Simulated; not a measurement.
B III, 3 electrons, occupied as 1s1 2s1 2p1 (not the ground configuration). All-electron calculation, non-relativistic Kohn-Sham, PW91, spin-polarised, spherical densities, point nucleus; open shells are filled with parallel spins first. Program: a radial shooting solver on a logarithmic mesh with Libxc functionals.

Normalised radial functions P(r) = r R(r), r in bohr:

```
   r/bohr * 1s up, o 2s up, + 2p up (the largest magnitude, 1.63, reaches the edge; | marks zero, & curves that meet)
  0.01353                             +o   *
  0.01639                             + o   *
  0.02002                             + o    *
  0.02426                             + o     *
  0.02963                             +  o     *
  0.03618                             +  o       *
  0.04384                             +   o        *
  0.05355                             +   o          *
  0.06489                             +    o           *
  0.07925                             |+    o             *
  0.09603                             |+    o               *
   0.1173                             |+     o                *
   0.1421                             | +    o                  *
   0.1736                             | +    o                   *
   0.2103                             |  +  o                    *
   0.2569                             |   +o                    *
   0.3113                             |   o +                 *
   0.3802                             |o     +             *
   0.4643                           o |        +       *
   0.5626                        o    |          + *
   0.6872                    o        |        *  +
   0.8327                 o           |    *        +
    1.017               o             |  *          +
    1.232              o              |*            +
    1.505                o            *           +
    1.824                  o          *         +
    2.228                     o       *      +
    2.699                        o    *   +
    3.297                           o * +
    3.994                            o*+
    4.879                             &
```

1s up: eigenvalue -260.94 eV, 0 radial nodes, <r> = 0.305 bohr, 90 % of the charge inside 0.544 bohr. 2s up: eigenvalue -39.098 eV, 1 radial node at r = 0.417 bohr, <r> = 1.43 bohr, 90 % of the charge inside 2.21 bohr. 2p up: eigenvalue -33.551 eV, 0 radial nodes, <r> = 1.31 bohr, 90 % of the charge inside 2.13 bohr.

Run time: the calculation behind this took 0.08 s of wall time on one thread of Arm Neoverse N1. The host was shared with other jobs, which can slow a run.
